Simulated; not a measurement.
Mt, configuration [Rn] 5f14 6d5 7s2 7d2 (a chosen configuration; the ground configuration is not known). Method: Dirac Kohn-Sham, PBE, spin-unpolarised, spherical densities, point nucleus; open shells fill j = l - 1/2 first; computed with a radial shooting solver on a logarithmic mesh with Libxc functionals.

Normalised radial functions P(r) = r R(r) (large component), r in bohr:

r	7d3/2
0.001829	0.0001
0.002579	0.0001
0.003638	0.0002
0.005132	0.0005
0.007239	0.0010
0.01021	0.0022
0.0144	0.0046
0.02032	0.0092
0.02866	0.0172
0.04043	0.0285
0.05703	0.0385
0.08044	0.0355
0.1135	0.0066
0.1601	-0.0384
0.2258	-0.0503
0.3185	0.0085
0.4492	0.0757
0.6337	0.0423
0.8939	-0.0750
1.261	-0.1459
1.779	-0.0900
2.509	0.0690
3.539	0.2503
4.992	0.3799
7.041	0.3952
9.932	0.2581
14.01	0.0974
19.76	0.0192

7d3/2: eigenvalue -1.201 eV, 4 radial nodes at r = 0.120, 0.307, 0.725, 2.20 bohr, <r> = 7.16 bohr, 90 % of the charge inside 10.6 bohr.

The calculation behind this took 0.4 s (wall time) on one thread (processor not recorded).
